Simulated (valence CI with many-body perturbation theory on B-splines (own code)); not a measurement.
Values are calculated unless marked as measured or tabulated.
## No69+: what the settings do

Level of theory: relativistic CI+MBPT: five valence electrons over a frozen Dirac-Fock core [Ar] 3d10, radial functions for each j: 6 s, 6 p, 5 d, 3 f, 1 g, with the one-electron correlation potential Σ1 (screened to all orders), the two-electron term Σ2, the three-electron term Σ3, Breit, model QED; selected single and double excitations, second order for the rest, scaled by the run's own slope (own B-spline code, finite nucleus).

The last digits are not significant, and no measured levels were compared; by estimate large intervals hold to a few tenths of a per cent, small ones and those within an open d or f shell to about a per cent. Among the levels kept, up to 430 cm⁻¹ of a level comes from second order outside the variational space, and about a tenth of that is noise between levels of different J, which matters for small intervals.

The reference run has the lowest level (4s^2 4p1/2^2 4p3/2) J=3/2 and an ionisation energy of 5112.93 eV. Its largest variational space holds 10000 state functions.

Levels are named by their leading jj configuration (3d3/2^4 stands for four electrons in 3d with j = 3/2), which in mixed levels can hold well under half, so a name can repeat and another be missing. Letters in brackets count levels of one name in rising energy.

Changed runs:
A. box radius (bohr) 1.6373 → 3.34; factor on the speed of light 1 → 10; QED terms on → off
B. Breit term on → off; QED terms on → off
C. three-electron term on → off; Breit term on → off; QED terms on → off
D. box radius (bohr) 1.6373 → 0.33 (bad on purpose)

Excitation energies of the reference run in cm⁻¹, and shifts in cm⁻¹:

| Level | Reference | B | C |
| --- | --- | --- | --- |
| (4s^2 4p1/2^2 4d3/2) J=3/2 | 2086520 | +13212 | +13035 |
| (4s^2 4p1/2^2 4d5/2) J=5/2 | 3045650 | +26018 | +25993 |
| (4s^2 4p1/2 4p3/2^2) J=3/2 | 4354070 | +46454 | +46154 |
| (4s^2 4p1/2 4p3/2^2) J=5/2 | 4418100 | +48003 | +47900 |
| (4s^2 4p1/2 4p3/2^2) J=1/2 | 4507870 | +45819 | +45953 |
| (4s^2 4p1/2^2 4f5/2) J=5/2 | 5303240 | +34771 | +36722 |
| (4s^2 4p1/2^2 4f7/2) J=7/2 | 5602510 | +43367 | +45578 |
| (4s 4p1/2^2 4p3/2^2) J=5/2 | 5818370 | +51002 | +50223 |
| (4s 4p1/2^2 4p3/2^2) J=1/2 | 6014390 | +49283 | +48928 |
| (4s 4p1/2^2 4p3/2^2) J=3/2 | 6028550 | +50593 | +50149 |
| (4s^2 4p1/2 4p3/2 4d3/2) J=5/2 [a] | 6424160 | +61674 | +61085 |
| (4s^2 4p1/2 4p3/2 4d3/2) J=3/2 [a] | 6436890 | +60681 | +60103 |
| Ionisation energy (eV) | 5112.93 | +5.96 | +6.39 |

Run A ends with another lowest level, (4s^2 4p1/2 4p3/2^2) J=3/2, and an ionisation energy of 4986.92 eV.

Run D: It gave no result. The program said: "need at least one array to concatenate".

Run times: 5 timed runs behind this (1 unconverged or failed) lasted 8.6 to 29 s of wall time each (median 26 s), on one thread of Intel Xeon 6975P-C (Granite Rapids). The hosts were shared with other jobs, which can slow a run.
